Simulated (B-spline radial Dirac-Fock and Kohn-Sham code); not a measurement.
**Elastic scattering of 107 keV electrons by neutral lawrencium**

Model: relativistic (Dirac) partial waves in the static field of the Dirac-Fock atom with Furness-McCarthy exchange, without polarisation or absorption potentials. Program: a radial B-spline solver.

```
θ (°)  dσ/dΩ (a₀²/sr)  Sherman function
    5            3.27             0.000
   10           0.352             0.000
   15          0.0936            -0.002
   20          0.0345             0.000
   25          0.0155             0.009
   30         0.00802             0.027
   35         0.00461             0.052
   40         0.00288             0.080
   45         0.00194             0.102
   50         0.00139             0.112
   55         0.00105             0.104
   60        0.000836             0.076
   65        0.000688             0.030
   70        0.000582            -0.031
   75        0.000504            -0.102
   80        0.000445            -0.178
   85        0.000398            -0.257
   90        0.000360            -0.333
   95        0.000329            -0.405
  100        0.000304            -0.469
  105        0.000283            -0.523
  110        0.000265            -0.566
  115        0.000250            -0.596
  120        0.000238            -0.613
  125        0.000227            -0.617
  130        0.000219            -0.607
  135        0.000211            -0.585
  140        0.000205            -0.551
  145        0.000200            -0.506
  150        0.000196            -0.451
  155        0.000193            -0.388
  160        0.000190            -0.319
  165        0.000188            -0.244
  170        0.000187            -0.165
  175        0.000186            -0.083
```

The total elastic cross section is 1.07 a₀², the first transport cross section 0.00743 a₀² and the second, weighted with (3/2) sin²θ, 0.0151 a₀². The mean deflection is ⟨1 − cos θ⟩ = 0.00692, and 0.15 % of the collisions scatter beyond 90°.

Phase shifts modulo π (rad) for κ = −1 to −5: -0.983, 0.648, -0.066, -0.524, -0.852.

Values without a named source are computed, but for edge energies of neutral atoms, which are taken from tables.
